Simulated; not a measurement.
Reactions of `FCO[SiH2][SeH]`.

Isolated molecules relaxed with PBE0-D4/def2-TZVP; ΔE leaves out vibrations. CBS: MP2 limit from def2 TZ/QZ plus the TZ coupled-cluster correction, frozen cores. Double bonds are as drawn, so ΔE can hold a change between cis and trans. DFT in def2-TZVPP. B3LYP here is the variant with VWN-RPA as its local correlation; programs differ in this. For Se outer-core shells are correlated without core-valence functions, which leaves a few kJ/mol of doubt a bond. Scalar relativity is left out up to krypton. Each species was taken in one conformer, which may not be the lowest.

```json
{"reaction": "`FCO[SiH2][SeH]` + `[CH3][AlH][C](=N)O` → `[CH3][AlH][C](=N)[SeH]` + `O[SiH2]OCF`", "CCSD/CBS(def2) (eV)": "-0.29", "B3LYP-D4 (eV)": "-0.29", "ωB97X-V (eV)": "-0.17", "ωB97M-V (eV)": "-0.20"}
{"reaction": "`FCO[SiH2][SeH]` + `C=CC=[Se]` → `C=CC(=[Se])[SeH]` + `FCO[SiH3]`", "CCSD/CBS(def2) (eV)": "1.00", "B3LYP-D4 (eV)": "0.87", "ωB97X-V (eV)": "0.95", "ωB97M-V (eV)": "0.96"}
{"reaction": "`FCO[SiH2][SeH]` + `C/N=C/O` → `O[SiH2]OCF` + `C/N=C/[SeH]`", "CCSD/CBS(def2) (eV)": "-0.24", "B3LYP-D4 (eV)": "-0.21", "ωB97X-V (eV)": "-0.14", "ωB97M-V (eV)": "-0.17"}
{"reaction": "`FCO[SiH2][SeH]` → `CO[SiH](F)[SeH]`", "CCSD/CBS(def2) (eV)": "-2.06", "B3LYP-D4 (eV)": "-1.96", "ωB97X-V (eV)": "-1.92", "ωB97M-V (eV)": "-1.97"}
{"reaction": "`FCO[SiH2][SeH]` + `C[SiH2]C(F)F` → `C[SiH2][SiH2][SeH]` + `FCOC(F)F`", "CCSD/CBS(def2) (eV)": "0.91", "B3LYP-D4 (eV)": "0.90", "ωB97X-V (eV)": "0.82", "ωB97M-V (eV)": "0.90"}
{"reaction": "`FCO[SiH2][SeH]` + `C=C(O)F` → `F[SiH2][SeH]` + `C=C(O)OCF`", "CCSD/CBS(def2) (eV)": "-0.51", "B3LYP-D4 (eV)": "-0.43", "ωB97X-V (eV)": "-0.45", "ωB97M-V (eV)": "-0.45"}
```

Problem. Give the CCSD(T)/CBS values in the same order. (Best estimate.)

Solution. The calculation gave: -0.31, 0.95, -0.23, -2.05, 0.89, -0.51 eV.

Largest T1 diagnostic: 0.018, for `C=CC=[Se]`.

Wall times of runs on species here (6 to 12 atoms): PBE0-D4/def2-TZVPP single point (16 runs), 1.2 to 4.6 s each; B3LYP-D4/def2-TZVPP single point (16 runs), 1.6 to 7 s each; B97M-V/def2-TZVPP single point (8 runs), 3 to 13 s each; wB97M-V/def2-TZVPP single point (16 runs), 4 to 15 s each; CCSD(T)/def2-TZVPP single point (16 runs), 21 s to 4.1 min each; PBE0-D4/def2-TZVP vibrational analysis (8 runs), 50 s to 3.8 min each. They ran on 2 to 4 threads of various AMD EPYC, Arm Neoverse and Intel Xeon processors (where recorded). Some hosts were shared, and the program was a development build.
